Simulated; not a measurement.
Charge is removed step by step from the 4f7/2 level of Pa7+, starting from [Xe] 4f(5/2: 6, 7/2: 8) 5d10 6s2 6p4. All-electron calculation, Dirac Kohn-Sham, PBE, spin-unpolarised, spherical densities, finite nucleus; open shells fill j = l - 1/2 first; Fermi nuclear charge, rms radius 5.6995 fm. Program: a radial shooting solver on a logarithmic mesh with Libxc functionals.

removed (e)  E - E(0) (eV)  eigenvalue (eV)  E minus straight line (eV)
0                    0.000          -429.63                       0.000
0.25                108.76          -440.49                      -4.115
0.5                 220.25          -451.45                      -5.502
0.75                334.49          -462.50                      -4.139
1                   451.51          -473.65                       0.000

Removing the whole electron costs 451.51 eV by Delta-SCF, against 429.63 eV from minus the eigenvalue at the starting occupation. Slater's transition state (half an electron removed) gives 451.45 eV. Integrating minus the eigenvalue over the occupation (Janak's theorem) gives 451.51 eV. The mean slope of the eigenvalue, de/dn, is 44.0 eV per electron.

Cost: 5 timed runs behind this took 0.17 to 0.18 s of wall time each (median 0.17 s), on one thread (processor not recorded).
